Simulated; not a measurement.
Q: Coulomb parameter of the 4f shell of the holmium ion Ho2+ in the model configuration [Xe] 4f10 6s1, as a second difference U = [E(n + 0.5) + E(n - 0.5) - 2 E(n)] / (0.5)^2 with all orbitals relaxed. "Bare": the charge of the atom changes with n. "Screened": the 6s shell takes up the change at fixed total charge, which measures U(4f,4f) + U(6s,6s) - 2 U(4f,6s). Calculated with a radial shooting solver on a logarithmic mesh with Libxc functionals: scalar-relativistic Kohn-Sham, r2SCAN, spin-unpolarised, spherical densities, finite nucleus; meta-GGA in the generalised Kohn-Sham scheme; Fermi nuclear charge, rms radius 5.2022 fm. Estimate both.

A: U(bare) = 18.273 eV, U(screened by 6s) = 7.421 eV, against the Slater integral F0(4f,4f) = 32.294 eV with frozen orbitals.

Timing: 5 timed runs behind this took 0.17 to 0.19 s of wall time each (median 0.18 s), on one thread of Arm Neoverse N1. The hosts were shared, so the times are rough.
